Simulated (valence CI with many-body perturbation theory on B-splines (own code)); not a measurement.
## E1 line list for Ra LVIII

Method: configuration interaction combined with many-body perturbation theory (CI+MBPT): three valence electrons over a frozen Dirac-Fock core [Ar] 3d10, radial functions for each j: 11 s, 11 p, 10 d, 8 f, 5 g, 2 h, with the one-electron correlation potential Σ1, the two-electron term Σ2, the three-electron term Σ3, Breit, model QED; selected CI, second order for the rest, scaled by the run's own slope (own B-spline code, finite nucleus).

No measured spectrum was set against this ion. As an estimate, large intervals hold to a few tenths of a per cent, small ones and those within an open d or f shell to about a per cent.

Lines 101 to 150 of 560 in falling wavelength, among levels below 1375.5 eV, chosen from the strongest by gf and those to the six lowest levels. Wavelengths and rates use the calculated energies. Electric multipoles are in the length gauge with retardation, E1 and E2 with the static RPA response of the core. Weak lines are less certain than strong ones. Lines between different terms over intervals too small for the method are left out, as are lines whose strength nearly cancels. Where a level lies close to another of its J and parity, the split of strength between their lines is uncertain. The highest levels of a list are the least certain.

Levels are named by their leading jj configuration (3d3/2^4 stands for four electrons in 3d with j = 3/2), which in mixed levels can hold well under half, so a name can repeat and another be missing. Letters in brackets count levels of one name in rising energy.

```tsv
λ vac (nm)	Upper	Lower	A (s⁻¹)	S (a.u.) with core polarisation	S without
5.157	(4s 4p3/2 4f7/2) J=3/2	(4s 4p3/2 4d5/2) J=3/2 [a]	2.33e+11	6.32e-02	6.61e-02
5.140	(4s 4p3/2 4d5/2) J=3/2 [a]	(4s 4p3/2^2) J=3/2	2.00e+11	5.36e-02	5.61e-02
5.128	(4s 4p3/2 4f7/2) J=9/2 [a]	(4s 4p3/2 4d5/2) J=9/2	5.38e+10	3.58e-02	3.74e-02
5.124	(4p1/2 4p3/2 4f7/2) J=11/2	(4p1/2 4p3/2 4d5/2) J=9/2	3.37e+11	2.68e-01	2.80e-01
5.119	(4p1/2 4p3/2 4f7/2) J=9/2 [b]	(4p1/2 4p3/2 4d5/2) J=9/2	1.52e+11	1.01e-01	1.06e-01
5.095	(4p1/2 4p3/2 4f7/2) J=9/2 [a]	(4p1/2 4p3/2 4d5/2) J=7/2 [a]	4.30e+11	2.81e-01	2.93e-01
5.093	(4s 4p3/2 4f5/2) J=5/2	(4s 4p3/2 4d5/2) J=5/2 [a]	1.30e+11	5.09e-02	5.33e-02
5.063	(4p1/2 4d3/2 4d5/2) J=7/2 [a]	(4p1/2 4p3/2 4d3/2) J=7/2	9.41e+10	4.82e-02	5.05e-02
5.057	(4s 4d5/2^2) J=5/2	(4s 4p3/2 4d5/2) J=3/2 [b]	4.39e+11	1.68e-01	1.76e-01
5.052	(4s 4d5/2 4f5/2) J=7/2 [b]	(4s 4p3/2 4f5/2) J=5/2	1.30e+11	6.62e-02	6.93e-02
5.047	(4p1/2 4p3/2 4f7/2) J=5/2 [b]	(4p1/2 4p3/2 4d5/2) J=5/2 [a]	2.67e+11	1.02e-01	1.06e-01
5.041	(4s 4p3/2 4f7/2) J=11/2	(4s 4p3/2 4d5/2) J=9/2	4.36e+11	3.31e-01	3.45e-01
5.034	(4p1/2 4p3/2 4f7/2) J=3/2	(4p1/2 4p3/2 4d5/2) J=3/2 [a]	2.70e+11	6.79e-02	7.11e-02
5.016	(4s 4d3/2 4d5/2) J=5/2 [c]	(4s 4p3/2 4d3/2) J=5/2 [b]	1.18e+11	4.40e-02	4.61e-02
5.007	(4s 4d5/2^2) J=3/2	(4s 4p3/2 4d5/2) J=5/2 [b]	1.60e+11	3.97e-02	4.16e-02
5.006	(4s 4p3/2 4f7/2) J=9/2 [b]	(4s 4p3/2 4d5/2) J=7/2 [a]	3.25e+11	2.01e-01	2.11e-01
5.000	(4p1/2 4d3/2 4d5/2) J=9/2	(4p1/2 4p3/2 4d3/2) J=7/2	1.15e+11	7.08e-02	7.42e-02
5.000	(4s 4d5/2 4f5/2) J=5/2 [b]	(4s 4p3/2 4f5/2) J=3/2 [b]	2.28e+11	8.45e-02	8.86e-02
4.994	(4p1/2 4p3/2 4f5/2) J=7/2 [b]	(4p1/2 4p3/2 4d5/2) J=7/2 [a]	8.70e+10	4.28e-02	4.48e-02
4.988	(4p1/2 4d5/2^2) J=3/2	(4p1/2 4p3/2 4d5/2) J=1/2	4.88e+11	1.19e-01	1.25e-01
4.985	(4p1/2 4d5/2^2) J=5/2	(4p1/2 4p3/2 4d5/2) J=3/2 [b]	3.85e+11	1.41e-01	1.48e-01
4.979	(4s 4d5/2 4f5/2) J=5/2 [b]	(4s 4p3/2 4f5/2) J=5/2	1.50e+11	5.48e-02	5.74e-02
4.974	(4s 4d5/2 4f5/2) J=3/2 [b]	(4s 4p3/2 4f5/2) J=3/2 [b]	2.25e+11	5.47e-02	5.73e-02
4.970	(4s 4d5/2 4f5/2) J=11/2	(4s 4p3/2 4f5/2) J=9/2	4.52e+11	3.29e-01	3.44e-01
4.965	(4p1/2 4d3/2 4d5/2) J=5/2 [b]	(4p1/2 4p3/2 4d3/2) J=5/2 [b]	1.03e+11	3.74e-02	3.91e-02
4.961	(4s 4p3/2 4f7/2) J=5/2 [b]	(4s 4p3/2 4d5/2) J=3/2 [a]	1.28e+11	4.62e-02	4.83e-02
4.954	(4s 4d5/2^2) J=7/2	(4s 4p3/2 4d5/2) J=5/2 [b]	1.28e+12	6.14e-01	6.43e-01
4.940	(4s 4d3/2 4d5/2) J=7/2 [a]	(4s 4p3/2 4d3/2) J=7/2	8.71e+10	4.14e-02	4.34e-02
4.935	(4s 4d5/2^2) J=9/2	(4s 4p3/2 4d5/2) J=7/2 [b]	6.31e+11	3.75e-01	3.92e-01
4.930	(4p1/2 4p3/2 4d5/2) J=3/2 [a]	(4p1/2 4p3/2^2) J=3/2	3.02e+11	7.14e-02	7.48e-02
4.928	(4p1/2 4p3/2 4d5/2) J=5/2 [a]	(4p1/2 4p3/2^2) J=5/2	2.84e+11	1.01e-01	1.06e-01
4.924	(4p1/2 4d3/2 4d5/2) J=5/2 [b]	(4p1/2 4p3/2 4d3/2) J=3/2 [b]	1.10e+11	3.88e-02	4.07e-02
4.924	(4s 4p3/2 4f5/2) J=9/2	(4s 4p3/2 4d5/2) J=9/2	1.65e+11	9.73e-02	1.02e-01
4.923	(4s 4d5/2^2) J=3/2	(4s 4p3/2 4d5/2) J=3/2 [b]	3.24e+11	7.63e-02	8.00e-02
4.916	(4p1/2 4d5/2^2) J=9/2	(4p1/2 4p3/2 4d5/2) J=7/2 [b]	1.09e+12	6.36e-01	6.66e-01
4.903	(4s 4d5/2 4f7/2) J=9/2	(4s 4p3/2 4f5/2) J=9/2	2.85e+11	1.66e-01	1.74e-01
4.902	(4s 4d5/2 4f5/2) J=7/2 [b]	(4s 4p3/2 4f7/2) J=5/2 [a]	3.34e+11	1.55e-01	1.63e-01
4.902	(4p1/2 4d5/2^2) J=7/2	(4p1/2 4p3/2 4d5/2) J=5/2 [b]	1.37e+12	6.35e-01	6.65e-01
4.898	(4s 4d3/2 4d5/2) J=1/2	(4s 4p3/2 4d3/2) J=1/2 [b]	4.69e+11	5.44e-02	5.71e-02
4.896	(4s 4p1/2 4d5/2) J=5/2 [a]	(4s 4p1/2 4p3/2) J=5/2	2.22e+10	7.71e-03	8.09e-03
4.893	(4p1/2 4d5/2^2) J=7/2	(4p1/2 4p3/2 4d5/2) J=7/2 [b]	9.40e+10	4.35e-02	4.56e-02
4.890	(4p1/2 4d5/2^2) J=5/2	(4p1/2 4p3/2 4d5/2) J=7/2 [b]	1.48e+11	5.11e-02	5.36e-02
4.888	(4s 4p1/2 4d5/2) J=3/2	(4s 4p1/2 4p3/2) J=1/2	4.56e+11	1.05e-01	1.10e-01
4.884	(4p1/2 4d3/2 4d5/2) J=5/2 [a]	(4p1/2 4p3/2 4d3/2) J=3/2 [a]	1.58e+11	5.45e-02	5.71e-02
4.883	(4s 4p1/2 4d5/2) J=5/2 [b]	(4s 4p1/2 4p3/2) J=3/2 [b]	4.25e+11	1.47e-01	1.54e-01
4.877	(4p1/2 4d3/2 4d5/2) J=7/2 [a]	(4p1/2 4p3/2 4d3/2) J=5/2 [a]	1.97e+11	9.03e-02	9.46e-02
4.872	(4s 4d5/2 4f7/2) J=13/2	(4s 4p3/2 4f7/2) J=11/2	6.26e+11	5.00e-01	5.24e-01
4.857	(4s 4d5/2 4f5/2) J=11/2	(4s 4p3/2 4f7/2) J=11/2	5.87e+10	3.99e-02	4.18e-02
4.849	(4s 4d3/2 4d5/2) J=5/2 [c]	(4s 4p3/2 4d3/2) J=3/2 [b]	1.26e+11	4.26e-02	4.47e-02
4.843	(4s 4d5/2 4f5/2) J=5/2 [a]	(4s 4d3/2 4d5/2) J=3/2 [b]	1.65e+11	5.54e-02	5.80e-02
```

Cost: the run behind this took 86 s on one thread of Arm Neoverse V2. The host was shared, so the time is rough.
